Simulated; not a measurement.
Species: No3+. Configuration: [Rn] 5f13.

Method: scalar-relativistic Kohn-Sham, PBE, spin-polarised, spherical densities, point nucleus; open shells are filled with parallel spins first (spin-orbit coupling, left out, can overturn this in heavy ions); computed with a radial shooting solver on a logarithmic mesh with Libxc functionals.

Energy parts (eV):
| part | energy |
|---|---|
| total | -995684.08 |
| kinetic | 1239344.67 |
| electron-nucleus | -2581291.90 |
| Hartree | 361807.34 |
| exchange-correlation | -15544.18 |

Orbitals (lengths in bohr, moments of r in powers of bohr; <r^-3> diverges for s and p1/2; r(max) is where P^2 peaks):
1s up: occ. 1; eigenvalue (eV) -150507.1; r(max) 0.006595; <r> 0.01157
1s down: occ. 1; eigenvalue (eV) -150507.1; r(max) 0.006595; <r> 0.01157
2s up: occ. 1; eigenvalue (eV) -29346.87; r(max) 0.04071; <r> 0.04856
2s down: occ. 1; eigenvalue (eV) -29346.87; r(max) 0.04071; <r> 0.04856
2p up: occ. 3; eigenvalue (eV) -23285.23; <r^-3> 74850; r(max) 0.03613; <r> 0.04692
2p down: occ. 3; eigenvalue (eV) -23285.22; <r^-3> 74850; r(max) 0.03613; <r> 0.04692
3s up: occ. 1; eigenvalue (eV) -7664.135; r(max) 0.1163; <r> 0.1258
3s down: occ. 1; eigenvalue (eV) -7663.975; r(max) 0.1163; <r> 0.1258
3p up: occ. 3; eigenvalue (eV) -6022.584; <r^-3> 18930; r(max) 0.1221; <r> 0.1329
3p down: occ. 3; eigenvalue (eV) -6022.412; <r^-3> 18930; r(max) 0.1221; <r> 0.1329
3d up: occ. 5; eigenvalue (eV) -4839.070; <r^-3> 1885; r(max) 0.1004; <r> 0.1216
3d down: occ. 5; eigenvalue (eV) -4838.933; <r^-3> 1885; r(max) 0.1004; <r> 0.1216
4s up: occ. 1; eigenvalue (eV) -2085.297; r(max) 0.2580; <r> 0.2698
4s down: occ. 1; eigenvalue (eV) -2085.196; r(max) 0.2580; <r> 0.2698
4p up: occ. 3; eigenvalue (eV) -1552.561; <r^-3> 5253; r(max) 0.2815; <r> 0.2959
4p down: occ. 3; eigenvalue (eV) -1552.479; <r^-3> 5253; r(max) 0.2815; <r> 0.2959
4d up: occ. 5; eigenvalue (eV) -1101.465; <r^-3> 486.2; r(max) 0.2840; <r> 0.3057
4d down: occ. 5; eigenvalue (eV) -1101.372; <r^-3> 486.2; r(max) 0.2840; <r> 0.3056
4f up: occ. 7; eigenvalue (eV) -651.2160; <r^-3> 112.7; r(max) 0.2421; <r> 0.2945
4f down: occ. 7; eigenvalue (eV) -651.0647; <r^-3> 112.7; r(max) 0.2421; <r> 0.2945
5s up: occ. 1; eigenvalue (eV) -506.2041; r(max) 0.5227; <r> 0.5446
5s down: occ. 1; eigenvalue (eV) -505.7470; r(max) 0.5226; <r> 0.5445
5p up: occ. 3; eigenvalue (eV) -334.6709; <r^-3> 1379; r(max) 0.5884; <r> 0.6210
5p down: occ. 3; eigenvalue (eV) -334.0930; <r^-3> 1380; r(max) 0.5883; <r> 0.6208
5d up: occ. 5; eigenvalue (eV) -178.6956; <r^-3> 107.8; r(max) 0.6542; <r> 0.7149
5d down: occ. 5; eigenvalue (eV) -178.0440; <r^-3> 107.9; r(max) 0.6540; <r> 0.7147
5f up: occ. 7; eigenvalue (eV) -36.9805; <r^-3> 13.88; r(max) 0.7803; <r> 1.005
5f down: occ. 6; eigenvalue (eV) -36.3670; <r^-3> 13.83; r(max) 0.7803; <r> 1.008
6s up: occ. 1; eigenvalue (eV) -94.7038; r(max) 1.089; <r> 1.189
6s down: occ. 1; eigenvalue (eV) -94.1758; r(max) 1.090; <r> 1.191
6p up: occ. 3; eigenvalue (eV) -54.7954; <r^-3> 212.6; r(max) 1.332; <r> 1.504
6p down: occ. 3; eigenvalue (eV) -54.4379; <r^-3> 210.9; r(max) 1.334; <r> 1.507

The highest occupied level is 5f down at -36.367 eV. Spin moment in Bohr magnetons: 1. The density falls to 0.001 e/bohr^3 at r = 3.24 bohr.

Cost: the run behind this needed 0.43 s of wall time on one thread (processor not recorded).
